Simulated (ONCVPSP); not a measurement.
Hardness and transferability of assorted potentials

Generated with ld1.x 7.5 (TM, RRKJ, ultrasoft, PAW), atompaw 4.2 or ONCVPSP 4.0.1. The cutoff is in Ry: for ld1.x and atompaw files where the sum of valence levels is converged to 10 mRy in a Bessel basis, for ONCV files where the hardest occupied wave has 1 mHa per electron of residual kinetic energy. The error is the largest all-electron minus pseudo excitation energy over each file’s own test configurations (ionisations up to +4, promotions, holes and added fractions of an electron), all of which were solved. The labels leave out finer settings (local radius, basis sizes, second energies), which also bear on the numbers. Spin-polarised tests are not counted. The rows are a selection from randomly drawn settings: files with unsolved tests, undetermined cutoffs or missed reference levels are left out.

A true bound ghost makes a file unfit for plane-wave use even where its test errors are small: the radial tests pick states by their node count and pass the ghost by.

```tsv
element	potential	cutoff (Ry)	largest error (meV)	bound ghosts
N	ONCV, PW91, scalar-relativistic, rc 1.05/1.55/1.35 (spd), local smoothed, core correction yes, reference 2s2 2p2, qcut 5/7.4/7.5, projectors 2/1/2	250	+724	none
Br	ONCV, PBEsol, scalar-relativistic, rc 1.35/0.80/0.60 (spd), local smoothed, core correction yes, reference 3p6 3d10 4s2 4p5, qcut 5.4/14/20.8, projectors 2/2/2	439	-88	s
Sb	ONCV, PBEsol, fully relativistic, rc 1.20/1.45/1.40 (spd), local smoothed, core correction yes, reference 4s2 4p6 4d10 5s2 5p3, qcut 9.3/10.5/12.9, projectors 2/2/2	98	+7.9	none
Ta	ONCV, PBE, scalar-relativistic, rc 2.05/2.10/2.30 (spd), local smoothed, core correction yes, reference 5s2 5p6 5d4 6s1, qcut 7.1/7.9/6.8, projectors 2/1/3	29	-107	none
Au	ONCV, PBE, scalar-relativistic, rc 1.50/1.60/1.80 (spd), local smoothed, core correction yes, reference 5s2 5p6 5d10 6s1, qcut 7.5/11/9.3, projectors 2/1/2	72	-468	none
Pu	ONCV, PBE, scalar-relativistic, rc 2.65/2.00/2.80/1.40 (spdf), local smoothed, core correction yes, reference 5f5 6s2 6p6 6d1 7s2, qcut 3.7/4.9/3.1/11.3, projectors 2/1/2/2	100	-27	s, p
```

Task: Fill in the row for Re: ONCV, PBEsol, scalar-relativistic, rc 1.40/1.90/1.90/0.80 (spdf), local smoothed, core correction yes, reference 4f14 5s2 5p6 5d5.5 6s1.5, qcut 7.1/7.1/4.3/22.3, projectors 2/2/2/2.

Result: cutoff 446 Ry, largest error -105 meV, bound ghosts: s, p.

Task: Fill in the row for Ga: ONCV, revPBE, non-relativistic, rc 1.55/2.75 (sp), local smoothed, core correction yes, reference 4s2 4p1, qcut 3.5/3.5, projectors 1/2.

Result: cutoff 14 Ry, largest error -47 meV, bound ghosts: s.

Task: Fill in the row for Si: ONCV, Wu-Cohen, scalar-relativistic, rc 1.10/0.85 (sp), local smoothed, core correction no, reference 2s2 2p6 3s2 3p2, qcut 13.2/18.6, projectors 2/3.

Result: cutoff 243 Ry, largest error -373 meV, bound ghosts: none.

Run times: 9 timed runs behind this took 2.3 to 10 s of wall time each (median 4.3 s), on one thread (processor not recorded).
